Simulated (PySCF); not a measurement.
CH₃OS, charge -1, singlet, at a GFN2-xTB geometry (a state made from the parent by changing its charge). Base run: HF/6-31G** run with PySCF.

PySCF was given this input:
```python
from pyscf import gto, scf

mol = gto.M(
    atom='''
C    -1.428612    0.330961    0.086486
S     0.217710   -0.492669   -0.169667
O     1.290266    0.557391    0.224898
H    -1.540656    0.620627    1.130924
H    -2.188464   -0.397162   -0.187455
H    -1.504687    1.214335   -0.546896
''',
    basis='6-31g**',
    charge=-1,
    spin=0,
    verbose=4,
)

mf = scf.RHF(mol)
mf.kernel()
```

Variants of this job, named by their change:

| change | ΔE vs base (mEh) | fitting functions |
|---|---|---|
| base | 0.000 | - |
| exchange = seminumerical (SGX) (with mf = sgx.sgx_fit(mf, auxbasis='def2-universal-jfit'); with mf.with_df.dfj = True) | -0.286 | 182 |
| auxbasis = even-tempered beta=3.0 | -0.076 | 343 |
| auxbasis = def2-universal-jfit | 2250.8 | 182 |
| auxbasis = cc-pvdz-jkfit | 0.324 | 321 |
| auxbasis = autoaux | 0.396 | 459 |
| auxbasis = def2-svp-ri | 288.6 | 200 |
| auxbasis = cc-pvqz-jkfit | 0.020 | 513 |
| auxbasis = default (with mf = mf.density_fit()) | 0.324 | 321 |
| auxbasis = def2-universal-jkfit | 0.120 | 334 |

A fitting set is made for a task (jfit for Coulomb, jkfit for Coulomb and exchange, ri for correlation) and for a family of orbital bases.
